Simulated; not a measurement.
A set of 12 reactions (ligand exchange), with CCSD(T)/CBS values in kJ/mol:

```
                                                                                reaction      ΔE
`CC1=CC(C)=[O+][Al-]([OH])([OH])[O]1` + H–F → `CC1=CC(C)=[O+][Al-]([OH])([F])[O]1` + H₂O   -59.2
                               `[CH3][Ga]([Cl])[SeH]` + H–F → `[F][Ga]([Cl])[SeH]` + CH₄   -75.0
                                             `OB(S)O[SiH3]` + H–F → `OB(F)O[SiH3]` + H₂S   -84.6
                `[SiH3][AsH][SiH3]` + `O[SiH](F)F` → `F[SiH](F)O[SiH3]` + `[SiH3][AsH2]`   -65.2
                  `O[SiH2]N[SiH](F)F` + `[SH][GeH3]` → `O[SiH2][S][GeH3]` + `N[SiH](F)F`     1.7
    `[F][GeH2][S][GeH3]` + `O[Si](F)(Cl)Cl` → `F[Si](Cl)(Cl)[O][GeH3]` + `[F][GeH2][SH]`     6.6
                                         `[F][SnH2][PH]S` + HBr → `[F][SnH2][Br]` + `PS`   -70.5
                                            `OB(S)O[SiH3]` + HCl → `OB(S)Cl` + `O[SiH3]`    35.1
 `[SiH3][AsH][SiH3]` + `[OH][In]([Cl])[Cl]` → `[SiH3][O][In]([Cl])[Cl]` + `[SiH3][AsH2]`   -61.7
                                    `BC(C)C=O` + `[NH2][GeH3]` → `B[NH][GeH3]` + `CCC=O`  -146.2
                                `[SiH3][SiH](Cl)Br` + `NBO` → `OBN[SiH3]` + `Cl[SiH2]Br`   -42.9
             `O[SiH2]N[SiH](F)F` + `O[Si](O)(O)O` → `O[SiH2]O[Si](O)(O)O` + `N[SiH](F)F`   -57.5
```

Program: an electronic-structure code. Geometries: PBE0-D4/def2-TZVP. ΔE: electronic, gas phase. CCSD(T)/CBS is the MP2 limit (def2-TZVPP, def2-QZVPP) plus CCSD(T) − MP2 in def2-TZVPP, frozen cores. This one scheme is used for every species. DFT in def2-TZVPP. B3LYP here is the variant with VWN-RPA as its local correlation; programs differ in this. Elements past krypton have def2 core potentials. For As, Br, Ga, Ge, In, Se, Sn outer-core shells are correlated without core-valence functions, which leaves a few kJ/mol of doubt a bond. Scalar relativity is left out up to krypton. One conformer a species, not always the lowest.

Give the mean, mean absolute and largest difference (level minus CCSD(T)/CBS, kJ/mol) for: PBE-D4, r2SCAN-D4, PBE0-D4, B3LYP-D4, ωB97X-V, ωB97M-V, B2PLYP, HF/def2-TZVPP, SCS-MP2/def2-TZVPP, CCSD/def2-TZVPP, CCSD(T)/def2-TZVPP, HF/def2-QZVPP, SCS-MP2/def2-QZVPP, CCSD/CBS(def2). (Estimate.)

Computed: 
```tsv
level	mean	mean absolute	largest
PBE-D4	7.8	11.5	23.9
r2SCAN-D4	0.2	5.0	-16.3
PBE0-D4	5.1	7.5	16.2
B3LYP-D4	-2.1	4.4	-14.1
ωB97X-V	-2.6	3.5	-15.5
ωB97M-V	-1.8	2.7	-10.8
B2PLYP	-4.7	5.2	-17.6
HF/def2-TZVPP	-18.0	21.1	-35.3
SCS-MP2/def2-TZVPP	-4.8	5.7	-12.6
CCSD/def2-TZVPP	-3.6	5.2	-11.3
CCSD(T)/def2-TZVPP	-1.2	3.0	-7.7
HF/def2-QZVPP	-19.1	22.7	-35.8
SCS-MP2/def2-QZVPP	-4.5	4.9	-9.9
CCSD/CBS(def2)	-2.4	3.0	-5.6
```

The largest T1 diagnostic in the set is 0.015, for `CC1=CC(C)=[O+][Al-]([OH])([OH])[O]1` (customary mark 0.02).

CCSD(T)/CBS is a level of theory with its own doubt, and the functionals carry their triple-zeta basis error, so these figures describe this set and don't rank the functionals.

Wall times of runs on species here (2 to 19 atoms): PBE-D4/def2-TZVPP single point (41 runs), 0.2 to 6 s each on 2 to 4 threads, plus one NVIDIA H100 GPU for 4 of the runs; B3LYP-D4/def2-TZVPP single point (41 runs), 0.25 to 10 s each on 2 to 4 threads, plus one NVIDIA H100 GPU for 4 of the runs; wB97X-V/def2-TZVPP single point (41 runs), 0.4 to 18 s each on 2 to 4 threads, plus one NVIDIA H100 GPU for 4 of the runs; wB97M-V/def2-TZVPP single point (41 runs), 0.55 to 25 s each on 2 to 4 threads, plus one NVIDIA H100 GPU for 4 of the runs; PBE0-D4/def2-TZVP relaxation (41 runs), 0.6 s to 4 min each on 2 to 4 threads, plus one NVIDIA H100 GPU for 4 of the runs; PBE0-D4/def2-TZVP vibrational analysis (38 runs), 0.8 s to 4.2 min each on 2 to 4 threads, plus one NVIDIA H100 GPU for one of the runs. They ran on various AMD EPYC, Arm Neoverse and Intel Xeon processors (where recorded). Some hosts and some GPUs were shared, so the times are rough. The program was a development build.
